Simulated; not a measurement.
Constitutional and geometric isomers with formula H5NSi2. Gas-phase values, no solvent. Strings in code marks are SMILES.

Quantity: electronic energy of isomers of H5NSi2 relative to `[SiH2]=N[SiH3]`; case `[H]/N=[SiH]/[SiH3]`. Reference level: composite: frozen-core CCSD(T) with HF/cc-pVQZ and the correlation energy extrapolated as X^-3 from cc-pVTZ and cc-pVQZ, plus CCSDT(Q) minus CCSD(T) in cc-pVDZ // PBE0-D3(BJ)/def2-TZVP, which gives 16.1 kcal/mol and has limits of its own. All levels are single points, each species at its own geometry of the level named after //, DFT without a dispersion term. Costs are rough core-time ratios to PBE, each species on one shared machine, summed over the species compared; in molecules this small the fixed start-up share makes them lower than scaling laws suggest.

Geometry of `[H]/N=[SiH]/[SiH3]` (neutral, multiplicity 1):

Z-matrix (Å, degrees):
```
Si
N 1 1.6008
H 2 1.0133 1 120.88
H 1 1.4985 2 126.79 3 -0.13
Si 1 2.3302 4 115.90 2 179.95
H 5 1.4814 1 109.40 4 179.77
H 5 1.4873 6 110.51 1 -120.16
H 5 1.4874 6 110.51 7 -119.70
```
Charge 0, spin multiplicity 1.

Levels: B3LYP/cc-pVTZ; CAM-B3LYP/cc-pVTZ; HSE06/cc-pVTZ; LC-ωPBE/cc-pVTZ; LDA/cc-pVTZ; PBE/cc-pVTZ; frozen-core CCSD(T)/cc-pVDZ; frozen-core CCSD(T)/cc-pVTZ; frozen-core CCSDT(Q)/6-31g; r2SCAN/cc-pVTZ.

### Question
With a budget of 100 times the cost of PBE, which levels come closest to the reference here? Count near-equal differences as a tie.

### Answer
B3LYP/cc-pVTZ (-0.83 kcal/mol, about 2 times PBE), frozen-core CCSD(T)/cc-pVTZ (-0.85 kcal/mol, about 10 times PBE) and CAM-B3LYP/cc-pVTZ (+0.92 kcal/mol, about 2 times PBE) are practically tied: the reference isn't sure enough to rank them. A close value for one case can rest on cancellation.
```tsv
level	cost relative to PBE	difference from the reference (kcal/mol)
LDA/cc-pVTZ	0.7	-5.19
PBE/cc-pVTZ	1	-6.18
frozen-core CCSD(T)/cc-pVDZ	1	-5.18
LC-ωPBE/cc-pVTZ	1	-1.10
B3LYP/cc-pVTZ	2	-0.83
HSE06/cc-pVTZ	2	-3.56
CAM-B3LYP/cc-pVTZ	2	+0.92
r2SCAN/cc-pVTZ	2	-2.18
frozen-core CCSDT(Q)/6-31g	8	-11.9
frozen-core CCSD(T)/cc-pVTZ	10	-0.85
```
